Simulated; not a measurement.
InH2(NCS) (CH2InNS), relaxed as a singlet with RKS r2SCAN-D4/def2-SVP, starting from the GFN2-xTB geometry. Force threshold 0.02 eV/Å.

In the def2 sets In takes a core potential; there is no spin–orbit coupling.

Start:

```
atom    x (Å)    y (Å)    z (Å)
 In1  -0.7528  -0.5710  -1.0711
  H2  -0.5952  -2.2520  -1.2315
  H3  -1.6562   0.5302  -1.9900
  N4   0.2863   0.2526   0.4514
  C5   0.9377   0.7154   1.3411
  S6   1.7802   1.3247   2.5001
```

```json
{"step": "1", "energy (eV)": "-18562.8048", "largest force component (eV/Å)": "1.257", "SCF passes": "28"}
{"step": "2", "energy (eV)": "-18562.8508", "largest force component (eV/Å)": "0.722", "SCF passes": "31"}
{"step": "3", "energy (eV)": "-18562.8609", "largest force component (eV/Å)": "0.216", "SCF passes": "31"}
{"step": "4", "energy (eV)": "-18562.8614", "largest force component (eV/Å)": "0.038", "SCF passes": "33"}
{"step": "5", "energy (eV)": "-18562.8615", "largest force component (eV/Å)": "0.010", "SCF passes": "22"}
```

Force components are those of the run's own axes.

End:

```xyz
6

In   -0.791   -0.597   -1.124
H    -0.550   -2.283   -1.178
H    -1.656    0.600   -1.973
N     0.280    0.244    0.434
C     0.930    0.709    1.329
S     1.787    1.328    2.513
```

By distances, no bond broke or formed. The bond that changes most is In1–N4, from 2.02 to 2.07 Å (atoms count from 1).

No frequencies were taken in this run, so the end may be a saddle point.

Hardware: 4 threads of Arm Neoverse V2 on a shared host. Wall time 9 s.
